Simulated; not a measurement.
Ideal-gas functions of FH$_{4}$SiSn (`[F][SnH][SiH3]`) radical at 600 K and 1 bar, from a frequency run at PBE0-D4/def2-TZVP.

Molar mass 169.83 g/mol, point group C1 (symmetry number 1), electronic degeneracy 2, moments of inertia 61.631, 203.853, 255.333 u Å². Harmonic wavenumbers (cm⁻¹, unscaled): 66, 100, 278, 343, 455, 521, 557, 590, 834, 928, 933, 1827, 2215, 2235, 2248.

Use S(trans) = R[1.5 ln M + 2.5 ln T − 1.1517]; rotational temperatures θ = 24.2544 K / I; S(rot) = R[ln(√π/σ · √(T³/θAθBθC)) + 1.5]; for each mode x = 1.438777 ν̃/T, S = R[x/(eˣ − 1) − ln(1 − e⁻ˣ)] and H = RT x/(eˣ − 1); 1 cm⁻¹ = 0.0119627 kJ/mol; R = 8.31446 J/(mol·K).

Q: By hand: the entropy, in J/(mol·K).

A: Translation 187.4. Rotation: θ = 0.3935, 0.119, 0.095 K, giving 119.5. Vibration, mode by mode: 23.65, 20.21, 11.84, 10.17, 7.99, 6.98, 6.50, 6.09, 3.81, 3.19, 3.16, 0.57, 0.26, 0.25, 0.24, in all 104.9. Electronic 5.8. Sum 417.6 J/(mol·K).

Q: By hand: H − E and G − E in kJ/mol, counted from the electronic energy.

A: Zero-point energy ½ × 14130 × 0.0119627 = 84.5; thermal vibration 30.5; translation, rotation and pV give 4 RT = 20.0. H − E = 135.0 kJ/mol, and G − E = 135.0 − 600 × 417.6/1000 = -115.6 kJ/mol.

Vibration gives 25 % of the entropy, 43.9 J/(mol·K) of it from the modes under 150 cm⁻¹: soft modes count most, and the harmonic formula is weakest for them. The sum counts one conformer and one mirror image; others add a mixing term.

Wall-clock times of runs on this molecule (7 atoms): PBE0-D4/def2-TZVP relaxation, 17 s; PBE0-D4/def2-TZVP vibrational analysis, 58 s. They ran on 4 threads of Intel Xeon Platinum 8375C. The hosts were shared, and the program was a development build.
